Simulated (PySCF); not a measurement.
C3H4BCl. Atoms are numbered in the order given.

```xyz
9

B      0.2485    -0.1533     0.1991
C     -1.0336    -0.9147    -0.1174
C     -2.0495    -1.5433    -0.3549
H     -2.9499    -2.0914    -0.5692
Cl     0.3853     1.4921    -0.4209
C      1.4197    -0.7966     1.0038
H      2.1728    -0.0729     1.3424
H      1.9197    -1.5251     0.3387
H      1.0455    -1.3812     1.8587
```

Geometry: PBE0-D3(BJ)/def2-SVP. This is a generated structure with no PubChem entry under its InChIKey; it may be hypothetical.

Computed with PBE/def2-TZVP (PySCF).

Atomic charges (e):

```json
[
 {"atom": "B1", "Löwdin": "-0.91", "meta-Löwdin": "0.13"},
 {"atom": "C2", "Löwdin": "-0.02", "meta-Löwdin": "-0.10"},
 {"atom": "C3", "Löwdin": "-0.03", "meta-Löwdin": "-0.14"},
 {"atom": "H4", "Löwdin": "0.13", "meta-Löwdin": "0.18"},
 {"atom": "Cl5", "Löwdin": "0.61", "meta-Löwdin": "-0.05"},
 {"atom": "C6", "Löwdin": "-0.26", "meta-Löwdin": "-0.46"},
 {"atom": "H7", "Löwdin": "0.15", "meta-Löwdin": "0.13"},
 {"atom": "H8", "Löwdin": "0.17", "meta-Löwdin": "0.15"},
 {"atom": "H9", "Löwdin": "0.16", "meta-Löwdin": "0.14"}
]
```

Computed Mayer and Wiberg (Löwdin basis) orders of the bonds:
```csv
bond,Mayer,Wiberg
B1–C2,1.11,1.27
C2–C3,2.75,2.83
C3–H4,0.99,0.91
B1–Cl5,1.38,2.11
B1–C6,1.07,1.36
C6–H7,0.95,0.86
C6–H8,0.92,0.83
C6–H9,0.94,0.85
```
